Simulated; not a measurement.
Results of a calculation; reference values are marked as such.
Species: the einsteinium ion Es34+. Configuration: [Kr] 4d10 4f14 5s2 5p3.

Code: a radial shooting solver on a logarithmic mesh with Libxc functionals. Model: Dirac Kohn-Sham, LB94 model potential, spin-unpolarised, spherical densities, finite nucleus; open shells fill j = l - 1/2 first; Fermi nuclear charge, rms radius 5.85 fm (estimated from 0.836 A^(1/3) + 0.57 fm).

Energy parts (Ry):
part                    energy
kinetic             85955.7376
electron-nucleus  -171097.8449
Hartree             19282.2642
(The LB94 potential has no energy functional, so no total or exchange-correlation energy is given.)

Orbitals (lengths in bohr, moments of r in powers of bohr; <r^-3> diverges for s and p1/2; r(max) is where P^2 peaks):
orbital  occ.  eigenvalue (Ry)    r(max)  <r^-3>  small-component weight
1s1/2       2        -10296.97  0.007060       -                1.52e-01
2s1/2       2        -2045.147   0.04319       -                3.63e-02
2p1/2       2        -1984.379   0.03004       -                3.67e-02
2p3/2       4        -1573.406   0.03997   46570                3.00e-02
3s1/2       2        -586.2800    0.1224       -                1.26e-02
3p1/2       2        -557.5839    0.1126       -                1.26e-02
3p3/2       4        -460.8455    0.1320   11970                1.07e-02
3d3/2       4        -415.1272    0.1008    2153                1.06e-02
3d5/2       6        -396.3350    0.1059    1579                1.01e-02
4s1/2       2        -210.4550    0.2706       -                4.77e-03
4p1/2       2        -197.0558    0.2654       -                4.69e-03
4p3/2       4        -170.5208    0.3019    3342                3.93e-03
4d3/2       4        -149.1140    0.2880   579.6                3.74e-03
4d5/2       6        -144.3003    0.2981   413.1                3.57e-03
4f5/2       6        -116.2590    0.2468   109.2                3.26e-03
4f7/2       8        -114.8859    0.2511   101.2                3.19e-03
5s1/2       2        -101.1854    0.5331       -                1.96e-03
5p1/2       2        -95.28318    0.5396       -                1.89e-03
5p3/2       1        -86.58282    0.5990    1135                1.66e-03

The highest occupied level is 5p3/2 at -1178.0 eV. For comparison, the ionisation energy in NIST's Atomic Spectra Database is 1180 eV (theoretical). In exact Kohn-Sham theory the highest level is minus the ionisation energy, but local and semilocal functionals leave it too shallow, through self-interaction and a potential that decays too fast; potentials with the right tail come closer. Summed over all electrons, <r^2> = 5.497 bohr^2, which gives a Langevin (diamagnetic) susceptibility term of -4.35 x 10^-6 cm^3/mol.

Beside tabulated values, note that spin-unpolarised runs miss the spin-polarisation part of the exchange energy of open shells.

The run behind this took 0.18 s of wall time on one thread (processor not recorded).
